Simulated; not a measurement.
Problem. The mean radii <r> (bohr) of the occupied orbitals of an atom or ion are listed with their occupations. All-electron calculation, scalar-relativistic Kohn-Sham, BLYP, spin-polarised, spherical densities, finite nucleus; Fermi nuclear charge, rms radius of each element as measured or else 0.836 A^(1/3) + 0.57 fm. Program: a radial shooting solver on a logarithmic mesh with Libxc functionals.

| orbital | occ. | <r> |
|---|---|---|
| 1s up | 1 | 0.01260 |
| 1s down | 1 | 0.01260 |
| 2s up | 1 | 0.05276 |
| 2s down | 1 | 0.05276 |
| 2p up | 3 | 0.04988 |
| 2p down | 3 | 0.04988 |
| 3s up | 1 | 0.1344 |
| 3s down | 1 | 0.1344 |
| 3p up | 3 | 0.1389 |
| 3p down | 3 | 0.1388 |
| 3d up | 5 | 0.1260 |
| 3d down | 5 | 0.1259 |
| 4s up | 1 | 0.2661 |
| 4s down | 1 | 0.2659 |
| 4p up | 3 | 0.2794 |

Name the element and its charge. Open shells, if any, are filled with parallel spins first.

Solution. Z = 97, berkelium, charge +64: Bk64+ in [Ar] 3d10 4s2 4p3. The 1s radius gives Z: for a bare nucleus <r> = (2 gamma + 1)/(2Z) with gamma = sqrt(1 - (Z/c)^2), 0.01244 bohr for Z = 97, and screening makes it slightly larger (0.01260 here). The occupations add up to 33, and the charge is Z minus that.

The run behind this took 0.18 s (wall time) on one thread (processor not recorded).
